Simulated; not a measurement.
The same ligand exchange along the group F, Cl, Br.

Isolated molecules relaxed with PBE0-D4/def2-TZVP; ΔE leaves out vibrations. CCSD(T)/CBS is the MP2 limit (def2-TZVPP, def2-QZVPP) plus CCSD(T) − MP2 in def2-TZVPP, frozen cores. This one scheme is used for every species. Functionals use def2-TZVPP. For Br outer-core shells are correlated without core-valence functions, which leaves a few kJ/mol of doubt a bond. Scalar relativity is left out up to krypton. One conformer a species, not always the lowest.

| reaction | ωB97X-V (eV) | CCSD/CBS(def2) (eV) | CCSD(T)/CBS(def2) (eV) |
| --- | --- | --- | --- |
| `OC[SiH2]F` + NH₃ → `N[SiH2]CO` + H–F | 0.87 | 0.86 | 0.83 |
| `OC[SiH2]Cl` + NH₃ → `N[SiH2]CO` + HCl | 0.51 | 0.52 | 0.52 |
| `OC[SiH2]Br` + NH₃ → `N[SiH2]CO` + HBr | 0.49 | 0.53 | 0.53 |

Largest T1 diagnostic: 0.011, for `OC[SiH2]F`.

Wall-clock times of runs on species here: PBE0-D4/def2-TZVP vibrational analysis (8 runs), 1.2 s to 3.1 min each. They ran on 2 to 4 threads of AMD EPYC 7R13 or Arm Neoverse V1 (where recorded). Some shared hosts; development build.
